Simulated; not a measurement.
Trend from Li+ to Fr+: ionisation energy by Delta-SCF between NIST ground configurations, and size. Method: scalar-relativistic Kohn-Sham, PBE, spin-polarised, spherical densities, finite nucleus; open shells are filled with parallel spins first (spin-orbit coupling, left out, can overturn this in heavy ions); Fermi nuclear charge, rms radius of each element as measured or else 0.836 A^(1/3) + 0.57 fm; computed with a radial shooting solver on a logarithmic mesh with Libxc functionals.

| species | configuration | IE (eV) | NIST (eV) | kind | outermost | <r> outermost (bohr) | r at 0.001 e/bohr^3 (bohr) |
|---|---|---|---|---|---|---|---|
| Li+ | [He] | 75.368 | 75.640 | theory | 1s | 0.579 | 1.86 |
| K+ | [Ar] | 31.629 | 31.625 | exp. | 3p | 1.43 | 3.31 |
| Rb+ | [Kr] | 27.360 | 27.290 | exp. | 4p | 1.71 | 3.64 |
| Cs+ | [Xe] | 23.453 | 23.157 | exp. | 5p | 2.07 | 4.03 |
| Fr+ | [Rn] | 21.868 | 22 | semi-emp. | 6p | 2.24 | 4.20 |

Reference values: NIST Atomic Spectra Database (exp. = measured, semi-emp. = semi-empirical, theory = theoretical value adopted there). Open shells are spherical and high-spin; term and fine-structure splittings are not resolved. Spin-orbit splitting is averaged out at the scalar-relativistic level.

Cost: 10 timed runs behind this needed 0.04 to 0.38 s of wall time each (median 0.22 s), on one thread (processor not recorded).
